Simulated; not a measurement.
Xe+, configuration [Kr] 4d10 5s2 5p5. Calculated with a radial shooting solver on a logarithmic mesh with Libxc functionals: scalar-relativistic Kohn-Sham, B86b exchange with PBE correlation, spin-unpolarised, spherical densities, finite nucleus; Fermi nuclear charge, rms radius 4.7859 fm.

Local quantities along the radius. ELF = 1/(1 + alpha^2) is the electron localisation function; alpha = (tau - tau_W)/tau_unif compares the Pauli kinetic energy density with that of the uniform gas; -r V(r) is the screened charge that the Kohn-Sham potential presents (atomic units). tau is taken from the large components.

| r (bohr) | ELF | alpha | -r V(r) |
|---|---|---|---|
| 0.001708 | 0.999 | 0.02430 | 53.57 |
| 0.002314 | 0.999 | 0.02592 | 53.39 |
| 0.003137 | 0.999 | 0.02889 | 53.15 |
| 0.004251 | 0.999 | 0.03402 | 52.83 |
| 0.005761 | 0.998 | 0.04295 | 52.41 |
| 0.007808 | 0.997 | 0.05927 | 51.84 |
| 0.01067 | 0.991 | 0.09286 | 51.06 |
| 0.01446 | 0.973 | 0.1660 | 50.08 |
| 0.01959 | 0.893 | 0.3457 | 48.82 |
| 0.02655 | 0.621 | 0.7806 | 47.22 |
| 0.03599 | 0.340 | 1.392 | 45.23 |
| 0.04877 | 0.397 | 1.233 | 42.81 |
| 0.0661 | 0.669 | 0.7029 | 39.97 |
| 0.08958 | 0.742 | 0.5903 | 36.61 |
| 0.1214 | 0.482 | 1.036 | 32.76 |
| 0.1645 | 0.344 | 1.381 | 28.54 |
| 0.223 | 0.666 | 0.7074 | 24.23 |
| 0.3022 | 0.740 | 0.5932 | 19.91 |
| 0.4096 | 0.272 | 1.638 | 15.78 |
| 0.5551 | 0.422 | 1.171 | 12.08 |
| 0.7523 | 0.769 | 0.5480 | 8.774 |
| 1.02 | 0.529 | 0.9429 | 6.053 |
| 1.393 | 0.273 | 1.632 | 4.098 |
| 1.888 | 0.669 | 0.7030 | 2.958 |
| 2.559 | 0.770 | 0.5462 | 2.183 |
| 3.467 | 0.458 | 1.087 | 1.679 |
| 4.699 | 0.063 | 3.868 | 1.429 |
| 6.369 | 0.001 | 26.29 | 1.219 |

On this mesh the ELF has minima near r = 0.042, 0.14, 0.48, 1.4 bohr, which separate the shells, and maxima near 0.0011 (1.00), 0.077 (0.74), 0.26 (0.76), 0.75 (0.77), 2.2 (0.78).

Cost: the run behind this needed 0.18 s on one thread (processor not recorded).
